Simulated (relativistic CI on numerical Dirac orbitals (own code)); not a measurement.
Radial Dirac CI calculation of Cm XCI.

Command:

```sh
python run_levels.py task.json out
```

Input:

```
atom Cm  Z=96  charge=90  electrons=6
nucleus A=247  rms_radius_fm=5.8153
hamiltonian dirac-coulomb  breit=on  qed=on  c_scale=1.25
orbitals kli  potential=per-configuration
slater_scale 1
correlation none
mixing on
grid step=0.0125 r_max=2
scf mixing=0.4 start=green max_iterations=150 tolerance=2e-08 node_fill=0
configurations
  [He] 2s2 2p2
  [He] 2s 2p3
  [He] 2p4
  [He] 2s2 2p 3s
  [He] 2s2 2p 3p
end
```

Output:

```
SCF 1: [He] 2s2 2p2
 iter      energy (Ha)   residual   last orbital (Ha)
    1    -14721.280439   2.59e+00  -1164.90207
    2    -14723.973131   1.55e+00  -1130.92839
    3    -14725.493866   1.41e-02  -1081.16109
    4    -14725.493452   4.36e-04  -1081.32037
    5    -14725.493447   1.98e-05  -1081.30559
    6    -14725.493448   5.09e-07  -1081.30560
    7    -14725.493448   6.92e-09  -1081.30560
SCF 2: [He] 2s 2p3
 iter      energy (Ha)   residual   last orbital (Ha)
    1    -14637.618080   2.66e+00  -1164.90207
    2    -14640.583339   1.60e+00  -1130.01331
    3    -14642.247918   1.32e-02  -1079.04975
    4    -14642.247677   5.79e-04  -1079.16373
    5    -14642.247681   7.22e-06  -1079.14411
    6    -14642.247681   3.28e-07  -1079.14427
    7    -14642.247681   3.41e-09  -1079.14426
SCF 3: [He] 2p4
 iter      energy (Ha)   residual   last orbital (Ha)
    1    -14550.979296   2.73e+00  -1164.90207
    2    -14554.279685   1.64e+00  -1129.10166
    3    -14556.113475   1.47e-02  -1076.88763
    4    -14556.113632   7.80e-04  -1077.02017
    5    -14556.113636   8.44e-06  -1076.99494
    6    -14556.113636   5.44e-07  -1076.99515
    7    -14556.113636   1.81e-08  -1076.99514
SCF 4: [He] 2s2 2p 3s
 iter      energy (Ha)   residual   last orbital (Ha)
    1    -14119.637574   2.50e+00   -547.56311
    2    -14121.745546   1.50e+00   -533.45387
    3    -14122.955823   8.60e-03   -512.97560
    4    -14122.955421   4.04e-04   -512.92271
    5    -14122.955423   4.80e-06   -512.91317
    6    -14122.955423   2.16e-07   -512.91316
    7    -14122.955423   3.89e-09   -512.91316
SCF 5: [He] 2s2 2p 3p
 iter      energy (Ha)   residual   last orbital (Ha)
    1    -14094.466191   2.57e+00   -514.11290
    2    -14096.746779   1.54e+00   -499.38538
    3    -14097.999488   1.04e-02   -478.08838
    4    -14097.999890   5.01e-04   -478.02637
    5    -14097.999886   4.12e-06   -478.01693
    6    -14097.999886   2.91e-07   -478.01693
    7    -14097.999886   1.13e-08   -478.01693
orbital energies (Ha): 1s -4860.8779  2s -1198.6035  2p1/2 -1184.7077  2p3/2 -1081.3056
configuration averages (Ha): Dirac-Coulomb, Breit, QED
  2s2 2p2                     -14725.493448   12.568516   19.000347
  2s 2p3                      -14642.247681   12.762256   18.125504
  2p4                         -14556.113636   13.125973   17.250086
  2s2 2p 3s                   -14122.955423   11.585580   18.989043
  2s2 2p 3p                   -14097.999886   11.658481   18.732730
levels: no., configuration, term, J, E (cm-1), weight
   1 2s2 2p2                3P   0                0.0  0.68
   2 2s2 2p2                3P   1         21858797.1  1.00
   3 2s2 2p2                1D   2         22045459.3  0.66
   4 2s 2p3                 3P*  2         25102764.5  0.49
   5 2s 2p3                 1P*  1         26052350.1  0.31
   6 2s2 2p2                3P   2         44178826.1  0.65
   7 2s2 2p2                1S   0         44858334.2  0.67
   8 2s 2p3                 5S*  2         46646476.1  0.51
   9 2s 2p3                 3D*  3         47111730.3  1.00
  10 2s 2p3                 3P*  0         47805511.5  1.00
  11 2s 2p3                 3S*  1         48051060.6  0.54
  12 2s 2p3                 1D*  2         48141362.8  0.74
  13 2s 2p3                 3P*  1         48185728.4  0.65
  14 2p4                    3P   2         51573925.9  0.67
lowest total energy -14828.202987 Ha
end: converged
```

Against the reference input this run has: node fill of the KLI weights 0, speed of light × 1.25. The reference run ends at -15850.618109 Ha with Breit and QED terms. With a changed speed of light or nuclear radius the levels are not those of the real ion, and the QED model is not rescaled.
